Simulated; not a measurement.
Results of a calculation; reference values are marked as such.
Species: the dubnium ion Db1.75+. Configuration: [Rn] 5f14 7s2 6d(up 1.25, down 0) (fractional occupations, a model configuration). Code: a radial shooting solver on a logarithmic mesh with Libxc functionals. Model: scalar-relativistic Kohn-Sham, PBE, spin-polarised, spherical densities, finite nucleus; Fermi nuclear charge, rms radius 5.96 fm (estimated from 0.836 A^(1/3) + 0.57 fm).

Normalised radial functions P(r) = r R(r), r in bohr:

```
   r/bohr * 6d up (the largest magnitude, 0.754, reaches the edge; | marks zero)
0.0005549                             *
0.0006512                             *
0.0007581                             *
0.0008896                             *
 0.001036                             *
 0.001215                             *
 0.001415                             *
  0.00166                             *
 0.001933                             *
 0.002268                             *
 0.002641                             *
 0.003099                             *
 0.003608                             *
 0.004234                             *
 0.004929                             *
 0.005784                             *
 0.006733                             *
 0.007902                             *
 0.009199                             *
  0.01079                             *
  0.01257                             *
  0.01475                             |*
  0.01717                             |*
  0.02015                             |*
  0.02345                             |*
  0.02752                             | *
  0.03204                             |  *
   0.0376                             |  *
  0.04378                             |   *
  0.05137                             |    *
   0.0598                             |     *
  0.07018                             |     *
   0.0817                             |     *
  0.09588                             |    *
   0.1116                             |  *
    0.131                             *
   0.1525                          *  |
   0.1789                       *     |
   0.2083                     *       |
   0.2445                     *       |
   0.2846                        *    |
    0.334                             *
   0.3888                             |    *
   0.4563                             |         *
   0.5312                             |           *
   0.6233                             |          *
   0.7257                             |     *
   0.8516                           * |
   0.9914                   *         |
    1.163           *                 |
    1.354     *                       |
    1.589  *                          |
     1.85  *                          |
    2.171    *                        |
    2.528        *                    |
    2.966            *                |
    3.453                 *           |
    4.052                     *       |
    4.718                         *   |
    5.536                           * |
    6.445                            *|
    7.563                             *
    8.805                             *
```

6d up: eigenvalue -17.802 eV, 3 radial nodes at r = 0.129, 0.335, 0.817 bohr, <r> = 2.15 bohr, 90 % of the charge inside 3.25 bohr.

Cost: the run behind this took 0.48 s (wall time) on one thread (processor not recorded).
